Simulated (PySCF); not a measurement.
**Broadened absorption spectrum of C4H8AsF**

Species: C4H8AsF.
Z-matrix (Å and degrees, PBE0-D3(BJ)/def2-SVP geometry), rows numbered from 1:
```
F 
C   1  1.3841
C   2  1.5171  1  108.54
C   3  1.5291  2  108.92  1   -67.79
As  4  2.0016  3  107.04  2   -34.15
C   2  1.5166  1  108.91  3  -117.90
H   2  1.1052  1  107.04  3   120.88
H   3  1.1029  2  108.01  1   172.08
H   3  1.1019  2  110.17  1    55.43
H   4  1.0980  3  111.28  2    84.11
H   4  1.0988  3  112.16  2  -154.77
H   5  1.5251  4   94.98  3   102.88
H   6  1.0991  2  111.57  1   -45.03
H   6  1.1005  2  110.36  1  -165.33
```

Method used: PySCF, TDDFT CAM-B3LYP/def2-SVPD, vertical, gas phase, core orbitals frozen in the response. Relativistic effects, spin–orbit coupling among them, are left out although an element past zinc is present.

Computed states:

```json
{"state": "S1", "E (eV)": "6.21", "f": "0.058"}
{"state": "S2", "E (eV)": "6.27", "f": "0.068"}
{"state": "S3", "E (eV)": "7.12", "f": "0.155"}
{"state": "S4", "E (eV)": "7.43", "f": "0.020"}
{"state": "S5", "E (eV)": "7.78", "f": "0.010"}
{"state": "S6", "E (eV)": "8.06", "f": "0.017"}
{"state": "S7", "E (eV)": "8.19", "f": "0.106"}
{"state": "S8", "E (eV)": "8.29", "f": "0.041"}
{"state": "S9", "E (eV)": "8.32", "f": "0.035"}
{"state": "S10", "E (eV)": "8.40", "f": "0.110"}
```

Broadening: Gaussians 0.4 eV wide at half height, area fixed by f = 4.319×10⁻⁹ ∫ε dν̃. The width is an assumption, not a result. The curve ends short of the highest state used, and states not computed would add to its high-energy end.

Problem. Give the broadened spectrum and its maxima.

Solution. 
```tsv
E (eV)	ε (L mol⁻¹ cm⁻¹)
5.61	10
5.65	22
5.69	48
5.73	98
5.77	190
5.81	350
5.85	610
5.89	1009
5.93	1582
5.97	2349
6.01	3307
6.05	4410
6.09	5576
6.13	6680
6.17	7586
6.21	8164
6.25	8327
6.29	8050
6.33	7376
6.37	6405
6.41	5272
6.45	4114
6.49	3047
6.53	2150
6.57	1463
6.61	996
6.65	744
6.69	703
6.73	877
6.77	1285
6.81	1951
6.85	2890
6.89	4093
6.93	5500
6.97	7004
7.01	8447
7.05	9652
7.09	10456
7.13	10750
7.17	10505
7.21	9782
7.25	8708
7.29	7447
7.33	6158
7.37	4965
7.41	3940
7.45	3112
7.49	2471
7.52	2100
7.56	1728
7.60	1474
7.64	1321
7.68	1262
7.72	1300
7.76	1450
7.80	1740
```

Maxima: 199 nm (6.24 eV), ε about 8300, made up of S1 (46%) and S2 (54%); 174 nm (7.13 eV), ε about 11000, made up of S3 (97%) (ε in L mol⁻¹ cm⁻¹; maxima over ε = 5, shares over 10%). At its high-energy end, 7.80 eV, the curve is still rising (ε about 1700, from S5, S6 and S7).

Problem. What would ε be at 7.13 eV, the highest of these maxima, with half the width (0.2 eV)?

Solution. About 20900 L mol⁻¹ cm⁻¹ against 10700, a factor of about 1.9; a lone state at its own centre would give exactly 2.

Problem. On this curve, what absorbance would a 10⁻³ mol/L sample give at 193 nm over a 1 cm path?

Solution. 193 nm is 6.424 eV, where ε is about 4900 L mol⁻¹ cm⁻¹, so A = ε c l ≈ 4.9 (Beer–Lambert, with the gas-phase spectrum and the assumed width).

Problem. Coming from long wavelengths, where does ε first pass 100 L mol⁻¹ cm⁻¹?

Solution. At about 216 nm (5.73 eV), 0.48 eV below S1.

The vertical ionisation energy (ΔSCF) is 9.16 eV, 0.76 eV above S10.

One conformer stands for the species.

Without π bonds the low states may be Rydberg-like; a valence basis with one diffuse set may place them up to an eV too high.

Timing: the TDDFT CAM-B3LYP/def2-SVPD run behind this (14 atoms in its input) took 82 s (wall time) on one thread (processor not recorded).
